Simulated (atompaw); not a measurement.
## How hard is this Ce (Z = 58) PAW (atompaw) potential?

* Element: Ce (Z = 58)
* Generator: atompaw 4.2.0.5
* Type: PAW
* Functional: LDA (PW92)
* Relativity: scalar-relativistic
* Frozen core: [Kr] 4d10 4f1
* Valence charge: 11
* Reference configuration: 5s2 5p6 5d1 6s2 6p0
* Partial waves: 5s (bound): rc 1.70 bohr; 6s (bound): rc 2.65 bohr; 5p (bound): rc 2.25 bohr; 6p (bound, empty): rc 2.85 bohr; 5d (bound): rc 2.85 bohr; 5d channel at 1.85 Ry: rc 2.85 bohr
* Local potential: bessel scheme, radius 1.90 bohr
* Core correction: smooth core density matched at 1.60 bohr
* Augmentation charge: sinc compensation charge, radius 2.65 bohr; PAW radius 2.85 bohr; waves and projectors: custom rrkj gramschmidtortho

The pseudo-atom Hamiltonian at the reference potential is diagonalised in spherical Bessel functions j_l(qr) that vanish at 20 bohr, with q² up to the cutoff. All-electron valence levels (Ry): 5s -2.9935, 6s -0.2853, 5p -1.7127, 6p -0.1036, 5d -0.2337.

Q: How do the lowest levels (Ry) of each channel move with the cutoff, and are there ghosts?

A:

```csv
cutoff (Ry),s #1,s #2,p #1,p #2,d #1,f #1,Σ f·Δε (mRy)
8,-2.9913,-0.2737,-1.6817,-0.0836,-0.2271,0.0927,220.8
10,-2.9926,-0.2806,-1.6968,-0.0900,-0.2321,0.0927,108.5
15,-2.9928,-0.2851,-1.7122,-0.1030,-0.2336,0.0927,5.6
18,-2.9929,-0.2852,-1.7125,-0.1033,-0.2337,0.0927,3.1
21,-2.9931,-0.2852,-1.7125,-0.1033,-0.2337,0.0927,2.5
25,-2.9933,-0.2852,-1.7126,-0.1035,-0.2337,0.0927,1.3
35,-2.9934,-0.2853,-1.7127,-0.1035,-0.2337,0.0927,0.5
40,-2.9935,-0.2853,-1.7127,-0.1035,-0.2337,0.0927,0.4
400,-2.9936,-0.2853,-1.7127,-0.1035,-0.2337,0.0927,0.0
```

Result: no extra level below or beside the all-electron valence levels (s, p, d, f tested); 10 mRy is reached at 15 Ry and 1 mRy at 30 Ry.

Timing: the atompaw run behind this needed 11 s of wall time on one thread (processor not recorded).
